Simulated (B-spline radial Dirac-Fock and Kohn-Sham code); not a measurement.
## Photoemission from Fr at 6710 eV, detector at θ = 45°, φ = 0°

System: neutral francium in the configuration [Rn] 7s1. The computed values come from a B-spline atomic structure program: Dirac-Hartree-Slater photoionisation with a Latter tail; cross sections with all multipoles, angular parameters from the dipole term and its interference with E2. Thresholds are tabulated edges, those marked * orbital energies of the model. For linearly polarised light dσ/dΩ = σ/(4π) [1 + β P₂(cos θ) + (δ + γ cos²θ) sin θ cos φ], with θ from the polarisation vector and φ the angle between the beam and the projection of the electron momentum on the plane normal to the polarisation. The dipole factor is 1 + βP₂ and the non-dipole term is the rest of the bracket. Open shells are filled statistically over j.

The run's input, task.json:

```json
{"items": [{
  "Z": 87,
  "q": 0,
  "cfg": [[1, 0, 2], [2, 0, 2], [2, 1, 6], [3, 0, 2], [3, 1, 6], [3, 2, 10], [4, 0, 2], [4, 1, 6], [4, 2, 10], [4, 3, 14], [5, 0, 2], [5, 1, 6], [5, 2, 10], [6, 0, 2], [6, 1, 6], [7, 0, 1]],
  "A": 223,
  "rrms": 5.6951,
  "do": "xps",
  "hv": [55.7, 60, 66.1, 80, 100, 102.0, 118.0, 131.0, 148.0, 184.0, 223.0, 233.0, 300, 332.0, 369.0, 454.0, 642.0, 675.0, 1150.0, 1253.6, 1486.9, 2000, 2300.0, 2984.4, 3340.0, 4250.0, 4770.0, 6710.0, 7490.0, 8410.0],
  "edges": {"K": 101137.0, "L1": 18639.0, "L2": 17907.0, "L3": 15031.0, "M1": 4652.0, "M2": 4327.0, "M3": 3663.0, "M4": 3136.0, "M5": 3000.0, "N1": 1153.0, "N2": 980.0, "N3": 810.0, "N4": 603.0, "N5": 577.0, "N6": 268.0, "N7": 268.0, "O1": 234.0, "O2": 182.0, "O3": 140.0}
}]}
```

Run with: `python xray2_run.py task.json out`

```tsv
subshell	threshold (eV)	σ (kb)	β	γ	δ	dipole factor	non-dipole term	dσ/dΩ (kb/sr)
3s	4652.0	9.35	1.84	0.74	-0.003	1.461	+0.259	1.28
3p1/2	4327.0	13.9	1.51	0.10	0.007	1.378	+0.042	1.57
3p3/2	3663.0	28.9	1.59	-0.07	0.015	1.398	-0.015	3.18
3d3/2	3136.0	27.8	1.27	0.35	0.102	1.318	+0.195	3.35
3d5/2	3000.0	36.8	1.24	0.46	0.098	1.310	+0.234	4.52
4s	1153.0	2.95	1.87	0.06	-0.004	1.467	+0.020	0.349
4p1/2	980.0	3.75	1.68	0.03	-0.008	1.420	+0.005	0.425
4p3/2	810.0	7.14	1.75	0.04	0.015	1.437	+0.026	0.831
4d3/2	603.0	5.40	1.40	0.70	0.085	1.349	+0.307	0.711
4d5/2	577.0	7.11	1.28	0.76	0.089	1.321	+0.333	0.936
4f5/2	268.0	1.21	0.91	1.24	0.278	1.227	+0.636	0.179
4f7/2	268.0	1.48	0.88	1.25	0.285	1.219	+0.644	0.219
5s	234.0	0.736	1.88	-0.01	-0.004	1.469	-0.008	0.0855
5p1/2	182.0	0.847	1.70	0.06	-0.009	1.425	+0.015	0.0971
5p3/2	140.0	1.55	1.77	0.09	0.015	1.443	+0.041	0.183
5d3/2	68.19*	0.880	1.41	0.75	0.081	1.352	+0.324	0.117
5d5/2	62.89*	1.14	1.28	0.81	0.087	1.321	+0.348	0.152
6s	32.16*	0.132	1.88	-0.03	-0.004	1.469	-0.013	0.0154
6p1/2	18.81*	0.123	1.70	0.07	-0.009	1.426	+0.018	0.0141
6p3/2	13.66*	0.204	1.77	0.10	0.015	1.443	+0.044	0.0241
7s	3.72*	0.00429	1.88	-0.03	-0.004	1.469	-0.014	0.000497
```
